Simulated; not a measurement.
Geometry (Å), basis 6-31G*:
```xyz
5

O     -0.35431     1.36021     0.13306
S     -0.23161    -0.04338    -0.35679
O     -0.87606    -1.00492     0.56808
O      1.48815    -0.30475    -0.07231
H      1.64353     0.28977     0.67797
```

Output of a run of the program:

```
Functional definition: PBE0
integrals: 0.02 GiB planned
581 factors; integrals over basis functions are off by at most 8.9e-4 eV
mean field: 0.19 GiB planned
mean field evaluation 1: about -16976.7356 eV, gradient 5.1e1 eV
mean field evaluation 2: about -16968.2067 eV, gradient 8.7e1 eV
mean field evaluation 4: about -16981.4636 eV, gradient 4.2e0 eV
mean field evaluation 8: about -16981.7906 eV, gradient 3.2e-1 eV
mean field evaluation 16: about -16981.7908 eV, gradient 8.9e-5 eV
mean field -16981.79082796 eV, -624.0693022564 hartree, gradient 1.5e-5 eV, S^2 0.000000; 0 other end points of the search recorded, 0 dependent functions left out
reference -16981.79084143 eV, -624.0693027512 hartree; 21, 21 occupied and 45, 45 virtual orbitals, 581 factors
Total energy: -16981.79084143 eV, -624.0693027512 hartree
```

Write an input that produces this run.

One answer among several that fit: 
Input:
```yaml
crystal:
  periodic: [false, false, false]
  atoms:
    - {symbol: O, position_ang: [-0.35430591, 1.36020506, 0.13305980]}
    - {symbol: S, position_ang: [-0.23161050, -0.04337790, -0.35678804]}
    - {symbol: O, position_ang: [-0.87606018, -1.00492282, 0.56807944]}
    - {symbol: O, position_ang: [1.48814623, -0.30474803, -0.07230899]}
    - {symbol: H, position_ang: [1.64352704, 0.28977270, 0.67796676]}
basis:
  gaussian:
    orbitals: 6-31G*
hamiltonian:
  xc: {name: PBE0}
total_charge: -1
```
